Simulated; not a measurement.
All-electron atom: Er3+ in [Xe] 4f11. Method: Dirac Kohn-Sham, PBEsol, spin-unpolarised, spherical densities, point nucleus; open shells are shared between the two j in proportion to 2j + 1; computed with a radial shooting solver on a logarithmic mesh with Libxc functionals.

Unscreened Slater integrals over Kohn-Sham orbitals (cm^-1). Large and small components are both included.

F0(4f7/2,4f7/2): 265390
F2(4f7/2,4f7/2): 124390
F4(4f7/2,4f7/2): 77692
F6(4f7/2,4f7/2): 55795
F0(4f7/2,4f5/2): 267460
F2(4f7/2,4f5/2): 125450
F4(4f7/2,4f5/2): 78378
G2(4f7/2,4f5/2): 125110
G4(4f7/2,4f5/2): 78175
G6(4f7/2,4f5/2): 56151
F0(4f7/2,5p3/2): 162990
F2(4f7/2,5p3/2): 54605
G2(4f7/2,5p3/2): 27918
G4(4f7/2,5p3/2): 21583
F0(4f7/2,5p1/2): 172190
G4(4f7/2,5p1/2): 25207
F0(4f5/2,4f5/2): 269570
F2(4f5/2,4f5/2): 126560
F4(4f5/2,4f5/2): 79092
F0(4f5/2,5p3/2): 163480
F2(4f5/2,5p3/2): 54112
G2(4f5/2,5p3/2): 27154
G4(4f5/2,5p3/2): 21083
F0(4f5/2,5p1/2): 172750
G2(4f5/2,5p1/2): 32242
F0(5p3/2,5p3/2): 135240
F2(5p3/2,5p3/2): 72997
F0(5p3/2,5p1/2): 139610
G2(5p3/2,5p1/2): 74332
F0(5p1/2,5p1/2): 144590

The calculation behind this took 0.16 s (wall time) on one thread of Arm Neoverse V2. The host was shared, so the time is rough.
